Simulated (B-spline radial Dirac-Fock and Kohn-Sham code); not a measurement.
The Ac atom: differential elastic cross section for electrons at 206 eV

Calculated with a radial atomic solver, using relativistic (Dirac) partial waves in the static field of the Dirac-Fock atom with Furness-McCarthy exchange, without polarisation or absorption potentials. Below a few hundred eV the neglected polarisation potential matters, most of all at small angles.

```tsv
θ (°)	dσ/dΩ (a₀²/sr)	Sherman function
0	235	0.000
10	41.3	-0.010
20	12.1	0.019
30	7.03	0.069
40	1.44	0.136
50	0.799	-0.221
60	1.91	-0.148
70	1.60	-0.093
80	0.635	0.035
90	0.254	0.343
100	0.214	0.224
110	0.132	-0.173
120	0.244	-0.272
130	0.512	-0.133
140	0.433	-0.095
150	0.0625	-0.140
160	0.136	0.085
170	0.816	0.015
180	1.24	0.000
```

The total elastic cross section is 29.0 a₀², the first transport cross section 6.78 a₀² and the second, weighted with (3/2) sin²θ, 10.8 a₀². The mean deflection is ⟨1 − cos θ⟩ = 0.234, and 6.0 % of the collisions scatter beyond 90°.

On this grid of angles the cross section has minima near 50°, 110°, 150°, from interference among the few low partial waves with large phase shifts.
